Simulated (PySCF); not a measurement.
I4Ta (SMILES [I][Ta+]([I])([I])[I]), charge +1, singlet, geometry from GFN2-xTB (such geometries of metal compounds can be far from the true shape) (the multiplicity is a formal guess) (core potentials on I, Ta); PySCF with DF-HF/def2-SV(P).

Starting point, a job that works:

PySCF was given this input:
```python
from pyscf import gto, scf

mol = gto.Mole()
mol.atom = '''
Ta
I  1 2.664494
I  1 2.664494 2 109.471221
I  1 2.664494 3 109.471221 2 -120.000000
I  1 2.664494 3 109.471221 4 -120.000000
'''
mol.basis = 'def2-sv(p)'
mol.ecp = {'I': 'def2-sv(p)', 'Ta': 'def2-sv(p)'}
mol.charge = 1
mol.verbose = 4
mol.build()

mf = scf.RHF(mol)
mf = mf.density_fit(auxbasis='def2-universal-jkfit')
mf.kernel()
```

It converges to -1242.89290 Eh.

Edit:
```diff
 '''
-mol.basis = 'def2-sv(p)'
-mol.ecp = {'I': 'def2-sv(p)', 'Ta': 'def2-sv(p)'}
+mol.basis = '6-311g**'
 mol.charge = 1
```

Q: What happens when this is run?

A: 6-311G** has no functions for one of the elements. The program stops before any SCF cycle: `pyscf.lib.exceptions.BasisNotFoundError: Basis set not found for Ta in 6-311g**`.

Edit:
```diff
 mf = scf.RHF(mol)
+mf.max_cycles = 200
+mf.conv_tol = 1e-2
 mf = mf.density_fit(auxbasis='def2-universal-jkfit')
```

Q: What does the program do after this edit?

A: mf.max_cycles is no attribute (max_cycle is), and conv_tol is loose. The run ends without an error, but with the wrong result: -1242.89267 Eh against -1242.89290 Eh for the correct input (0.144 kcal/mol).

Edit:
```diff
 mol.charge = 1
+mol.spin = 2
 mol.build()
-mf = scf.RHF(mol)
+mf = scf.UHF(mol)
 mf = mf.density_fit(auxbasis='def2-universal-jkfit')
```

Q: What does the program do after this edit?

A: The spin was typed as 2, another state of the same parity. The run doesn't converge: `SCF not converged.`.

Edit:
```diff
 I  1 2.664494
-I  1 2.664494 2 109.471221
+I  1 2.664494 1 109.471221
 I  1 2.664494 3 109.471221 2 -120.000000
```

Q: Predict the outcome of the edited job.

A: Row 3 names one atom for both the bond and the angle. The program stops before any SCF cycle: `numpy.linalg.LinAlgError: A singular matrix detected: slice(s) [0] are singular.`.
